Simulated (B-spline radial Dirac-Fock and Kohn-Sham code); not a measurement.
## Magnetic form factor of the 5f shell of U⁺

System: the U⁺ ion, [Rn] 5f1 6d2 7s2 (not the ground configuration).

Input of the calculation (task.json; shells as n, l, electrons):

```json
{"items": [{
  "Z": 92,
  "q": 1,
  "cfg": [[1, 0, 2], [2, 0, 2], [2, 1, 6], [3, 0, 2], [3, 1, 6], [3, 2, 10], [4, 0, 2], [4, 1, 6], [4, 2, 10], [4, 3, 14], [5, 0, 2], [5, 1, 6], [5, 2, 10], [5, 3, 1], [6, 0, 2], [6, 1, 6], [6, 2, 2], [7, 0, 2]],
  "A": 238,
  "rrms": 5.8571,
  "do": ["scatter"],
  "s": [0.0, 0.05, 0.1, 0.15, 0.2, 0.25, 0.3, 0.35, 0.4, 0.45, 0.5, 0.6, 0.7, 0.8, 0.9, 1.0, 1.1, 1.2, 1.4, 1.6, 1.8, 2.0, 2.5, 3.0, 3.5, 4.0, 5.0, 6.0],
  "pz": [0, 0.1, 0.15, 0.21, 0.31, 0.46, 0.67, 0.98, 1.4, 2.1, 3.1, 4.5, 6.6, 9.6, 14.0, 21.0, 30.0, 44.0, 65.0, 94.0, 140.0],
  "hv_scatter": [1000, 2000, 5000, 8047.8, 30000, 100000, 500000, 1000000]
}]}
```

Run with: `python xray_run.py task.json out`

Model: Dirac-Fock densities. Program: a radial B-spline solver. ⟨j_K⟩ is the integral of the 5f radial density with the spherical Bessel function j_K(4πsr), s = sin θ/λ.

| s (Å⁻¹) | ⟨j0⟩ | ⟨j2⟩ | ⟨j4⟩ | ⟨j6⟩ |
| --- | --- | --- | --- | --- |
| 0 | 1.0000 | 0.0000 | 0.0000 | 0.0000 |
| 0.05 | 0.9639 | 0.0143 | 0.0001 | 0.0000 |
| 0.1 | 0.8642 | 0.0524 | 0.0014 | 0.0000 |
| 0.15 | 0.7222 | 0.1027 | 0.0059 | 0.0003 |
| 0.2 | 0.5637 | 0.1519 | 0.0153 | 0.0011 |
| 0.25 | 0.4106 | 0.1902 | 0.0293 | 0.0033 |
| 0.3 | 0.2774 | 0.2127 | 0.0465 | 0.0071 |
| 0.35 | 0.1706 | 0.2191 | 0.0644 | 0.0127 |
| 0.4 | 0.0911 | 0.2118 | 0.0810 | 0.0199 |
| 0.45 | 0.0363 | 0.1945 | 0.0945 | 0.0281 |
| 0.5 | 0.0017 | 0.1711 | 0.1041 | 0.0367 |
| 0.6 | -0.0252 | 0.1184 | 0.1109 | 0.0523 |
| 0.7 | -0.0215 | 0.0710 | 0.1039 | 0.0634 |
| 0.8 | -0.0073 | 0.0357 | 0.0885 | 0.0684 |
| 0.9 | 0.0069 | 0.0131 | 0.0699 | 0.0680 |
| 1 | 0.0172 | 0.0009 | 0.0515 | 0.0633 |
| 1.1 | 0.0227 | -0.0041 | 0.0354 | 0.0560 |
| 1.2 | 0.0244 | -0.0046 | 0.0226 | 0.0473 |
| 1.4 | 0.0205 | 0.0004 | 0.0063 | 0.0302 |
| 1.6 | 0.0132 | 0.0064 | -0.0004 | 0.0165 |

Radial moments of the shell: ⟨r²⟩ = 1.998, ⟨r⁴⟩ = 7.537, ⟨r⁶⟩ = 50.78 in powers of bohr.
